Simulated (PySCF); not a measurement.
C2H10O2Si2. Atoms are numbered in the order given.

```xyz
16

C     -2.3718    -1.0497    -0.0932
C     -1.6716     0.0910    -0.8300
O     -0.9694    -0.3770    -1.9821
Si    -0.4031     0.9991     0.2354
O      0.8495    -0.1066     0.3342
Si     2.3867    -0.2176     0.9572
H     -3.0097    -1.6150    -0.7910
H     -2.9984    -0.6707     0.7305
H     -1.6339    -1.7477     0.3376
H     -2.4286     0.8012    -1.2046
H     -0.2142    -0.8871    -1.6589
H      0.0875     2.2444    -0.4211
H     -0.8978     1.3246     1.6073
H      3.2453     0.8736     0.4115
H      2.9496    -1.5389     0.5707
H      2.3491    -0.1045     2.4442
```

Geometry optimised at ωB97X-D3(BJ)/def2-SVP. The structure was generated by enumeration; whether it is a known compound was not checked. The values are those of a single conformer.

Method: PySCF with PBE/def2-TZVP.

ESP charges are fitted to the potential on shells at 1.4 to 2.0 van der Waals radii. Atomic charges (e):

```json
[
 {"atom": "C1", "IAO": "-0.44", "Löwdin": "-0.32", "ESP fit": "-0.62", "meta-Löwdin": "-0.36"},
 {"atom": "C2", "IAO": "-0.18", "Löwdin": "-0.49", "ESP fit": "0.33", "meta-Löwdin": "-0.10"},
 {"atom": "O3", "IAO": "-0.54", "Löwdin": "0.01", "ESP fit": "-0.59", "meta-Löwdin": "-0.52"},
 {"atom": "Si4", "IAO": "0.93", "Löwdin": "0.18", "ESP fit": "0.07", "meta-Löwdin": "0.79"},
 {"atom": "O5", "IAO": "-0.85", "Löwdin": "-0.01", "ESP fit": "-0.21", "meta-Löwdin": "-0.80"},
 {"atom": "Si6", "IAO": "0.82", "Löwdin": "0.13", "ESP fit": "0.30", "meta-Löwdin": "0.69"},
 {"atom": "H7", "IAO": "0.15", "Löwdin": "0.13", "ESP fit": "0.17", "meta-Löwdin": "0.12"},
 {"atom": "H8", "IAO": "0.15", "Löwdin": "0.13", "ESP fit": "0.15", "meta-Löwdin": "0.12"},
 {"atom": "H9", "IAO": "0.14", "Löwdin": "0.12", "ESP fit": "0.16", "meta-Löwdin": "0.11"},
 {"atom": "H10", "IAO": "0.15", "Löwdin": "0.15", "ESP fit": "0.08", "meta-Löwdin": "0.12"},
 {"atom": "H11", "IAO": "0.35", "Löwdin": "0.17", "ESP fit": "0.38", "meta-Löwdin": "0.33"},
 {"atom": "H12", "IAO": "-0.13", "Löwdin": "-0.03", "ESP fit": "-0.03", "meta-Löwdin": "-0.10"},
 {"atom": "H13", "IAO": "-0.14", "Löwdin": "-0.03", "ESP fit": "-0.03", "meta-Löwdin": "-0.11"},
 {"atom": "H14", "IAO": "-0.13", "Löwdin": "-0.04", "ESP fit": "-0.05", "meta-Löwdin": "-0.10"},
 {"atom": "H15", "IAO": "-0.12", "Löwdin": "-0.04", "ESP fit": "-0.06", "meta-Löwdin": "-0.09"},
 {"atom": "H16", "IAO": "-0.14", "Löwdin": "-0.04", "ESP fit": "-0.05", "meta-Löwdin": "-0.10"}
]
```

Computed Mayer and Wiberg (Löwdin basis) orders of the bonds:
```json
[
 {"bond": "C1–C2", "Mayer": "0.99", "Wiberg": "1.29"},
 {"bond": "C2–O3", "Mayer": "1.00", "Wiberg": "1.53"},
 {"bond": "C2–Si4", "Mayer": "1.01", "Wiberg": "1.07"},
 {"bond": "Si4–O5", "Mayer": "1.10", "Wiberg": "1.51"},
 {"bond": "O5–Si6", "Mayer": "1.16", "Wiberg": "1.60"},
 {"bond": "C1–H7", "Mayer": "0.96", "Wiberg": "0.90"},
 {"bond": "C1–H8", "Mayer": "0.95", "Wiberg": "0.90"},
 {"bond": "C1–H9", "Mayer": "0.96", "Wiberg": "0.90"},
 {"bond": "C2–H10", "Mayer": "0.92", "Wiberg": "0.82"},
 {"bond": "O3–H11", "Mayer": "0.89", "Wiberg": "1.01"},
 {"bond": "Si4–H12", "Mayer": "0.93", "Wiberg": "0.92"},
 {"bond": "Si4–H13", "Mayer": "0.91", "Wiberg": "0.92"},
 {"bond": "Si6–H14", "Mayer": "0.94", "Wiberg": "0.96"},
 {"bond": "Si6–H15", "Mayer": "0.94", "Wiberg": "0.97"},
 {"bond": "Si6–H16", "Mayer": "0.94", "Wiberg": "0.97"}
]
```
